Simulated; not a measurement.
Computed with an electronic-structure code on PBE0-D4/def2-TZVP structures; ΔE is electronic, products minus reactants. CCSD(T)/CBS adds triple-zeta CCSD(T) − MP2 to the extrapolated MP2 energy (def2 sets, frozen cores). This one scheme is used for every species, atoms too. No spin–orbit coupling; open shells (•) take unrestricted orbitals. Spin–orbit coupling would lower the free atoms: a little for C, S, Si; clearly for Ga. For Ga outer-core shells are correlated without core-valence functions, so the limit isn't a true one: a few kJ/mol of doubt a bond, and 10 to 20 or more in all where bonds break to atoms. Scalar relativity is left out up to krypton. Each species was taken in one conformer, which may not be the lowest. Close contacts that the SMILES don't draw, and that count in the energies: S···Ga 2.84 Å in `[CH3][GaH][SiH2]S`.

Reaction (atomization): `[CH3][GaH][SiH2]S` → C• + Ga• + 7 H• + S• + Si•

`[CH3][GaH][SiH2]S`:

Z-matrix (Å, degrees):
```
C
Ga 1 1.967
H 1 1.091 2 110.8
H 1 1.090 2 111.6 3 -121.7
H 1 1.094 2 109.2 3 118.8
Si 2 2.364 1 119.6 3 131.6
S 2 2.844 1 108.8 3 78.2
H 2 1.572 1 124.2 3 -39.0
H 6 1.487 2 120.1 1 6.7
H 6 1.488 2 128.5 1 166.4
H 7 1.344 2 83.2 1 -146.2
```

```csv
species,CCSD(T)/CBS(def2) energy (Eh)
`[CH3][GaH][SiH2]S`,-2653.07883
C•,-37.79194
Ga•,-1923.88713
H•,-0.50000
S•,-397.67955
Si•,-288.94402
```

Work out ΔE.

ΔE = 7 × (-0.50000) + (-37.79194) + (-1923.88713) + (-397.67955) + (-288.94402) − (-2653.07883) = 1.27619 Eh = +3350.6 kJ/mol.

Largest T1 diagnostic among the species: 0.013.

In def2-TZVPP, CCSD(T) changes the Hartree–Fock value by +805.9 kJ/mol (the triples alone add +43.0 kJ/mol) and MP2 changes it by +805.2 kJ/mol; breaking electron pairs costs correlation energy, which Hartree–Fock lacks. From PBE to PBE0 (25 % exact exchange), in def2-TZVPP and without D4, ΔE moves by −16.5 kJ/mol: exact exchange takes away binding that semilocal exchange gives to molecules. The D4 term adds +44.5 kJ/mol with B3LYP and +23.5 kJ/mol with PBE0; it sums over pairs of atoms, weighted by their polarisabilities, and B3LYP, whose exchange is more repulsive, gets the larger term.

B3LYP here is the variant with VWN-RPA as its local correlation; programs differ in this.

For atomizations the MP2-based limit and the directly extrapolated one differ by several kJ/mol either way, and by 10 to 25 for some Ge, Se and Sn compounds, so smaller differences from it don't rank the levels.

Wall times of runs on species here (11 atoms): PBE0-D4/def2-TZVPP single point, 3.3 s; PBE0-D4/def2-TZVP relaxation, 48 s; CCSD(T)/def2-TZVPP single point, 2.3 min. They ran on 4 threads of Arm Neoverse V2. The hosts were shared, and the program was a development build.
